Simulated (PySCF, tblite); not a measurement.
Isomers of C6H10O3. All values are computed: GFN2-xTB (tblite) harmonic vibrations without scaling, gas phase. Errors from tens to a few hundred cm⁻¹ against measured bands are possible. One conformer each.

Electronic energies: PBE0/pcSseg-1 single points on the GFN2-xTB geometries (PySCF, gas phase).

```
                 SMILES  electronic energy, lowest = 0 (kJ/mol)
        C=C(OCC)OC(C)=O                                    63.4
        C=C(OC)OC(=O)CC                                    91.5
CC(=O)O[C@@H]1CC[C@H]1O                                    31.5
   C[C@H](O)C(=O)OC1CC1                                    76.0
      CC(=O)C(C)(C)OC=O                                     0.0
   CO[C@@H](C)CC(=O)C=O                                   119.5
    C=CCOC(=O)[C@H](C)O                                    64.7
```

Question: How do GFN2-xTB zero-point energies change the relative energies?

Answer: 
| SMILES | ZPE (kJ/mol) | of it from modes above 1550 cm⁻¹ | electronic (kJ/mol) | with ZPE, lowest = 0 (kJ/mol) | lowest mode (cm⁻¹) | rings |
| --- | --- | --- | --- | --- | --- | --- |
| CC(=O)C(C)(C)OC=O | 398.0 | 202.2 | 0.0 | 0.0 | 42 | 0 |
| CC(=O)O[C@@H]1CC[C@H]1O | 404.0 | 193.1 | 31.5 | 37.4 | 32 | 1 |
| C=C(OCC)OC(C)=O | 396.2 | 203.3 | 63.4 | 61.5 | 23 | 0 |
| C=CCOC(=O)[C@H](C)O | 396.7 | 204.5 | 64.7 | 63.4 | 33 | 0 |
| C[C@H](O)C(=O)OC1CC1 | 400.8 | 195.8 | 76.0 | 78.9 | 22 | 1 |
| C=C(OC)OC(=O)CC | 396.1 | 202.9 | 91.5 | 89.6 | 8 | 0 |
| CO[C@@H](C)CC(=O)C=O | 394.1 | 198.1 | 119.5 | 115.6 | 6 | 0 |

The zero-point energies span 9.9 kJ/mol, from `CO[C@@H](C)CC(=O)C=O` to `CC(=O)O[C@@H]1CC[C@H]1O`. The order is unchanged.

Question: And how do the electronic energies of GFN2-xTB itself compare?

Answer: `CC(=O)C(C)(C)OC=O` 18.1; `CC(=O)O[C@@H]1CC[C@H]1O` 0.0; `C=C(OCC)OC(C)=O` 39.0; `C=CCOC(=O)[C@H](C)O` 81.8; `C[C@H](O)C(=O)OC1CC1` 52.5; `C=C(OC)OC(=O)CC` 48.3; `CO[C@@H](C)CC(=O)C=O` 154.8 kJ/mol, lowest = 0. Against the energies above, taken from the same isomer `CC(=O)C(C)(C)OC=O`, the largest difference is 61.3 kJ/mol.

Question: What do entropy and thermal enthalpy add at 298.15 K and 1 bar (rigid rotor, harmonic oscillator, one conformer each)?

Answer: 
```csv
SMILES,point group,symmetry number,S (J/(mol K)),H − H(0) (kJ/mol),ZPE + H − H(0) − TS (kJ/mol)
CC(=O)C(C)(C)OC=O,C1,1,414.2,30.15,304.6
CC(=O)O[C@@H]1CC[C@H]1O,C1,1,406.5,27.46,310.2
C=CCOC(=O)[C@H](C)O,C1,1,433.5,30.57,298.0
```

Not tabulated: `C=C(OCC)OC(C)=O` (lowest mode only 23 cm⁻¹); `C[C@H](O)C(=O)OC1CC1` (lowest mode only 22 cm⁻¹); `C=C(OC)OC(=O)CC` (lowest mode only 8 cm⁻¹); `CO[C@@H](C)CC(=O)C=O` (lowest mode only 6 cm⁻¹).

Wall times with 19 atoms in the input, where recorded: PBE0/pcSseg-1 NMR shielding in PySCF (7 runs), 30 s to 1.9 min each. They ran on one thread of various Arm Neoverse and Intel Xeon processors (where recorded). Some hosts were shared with other jobs, which can slow a run.
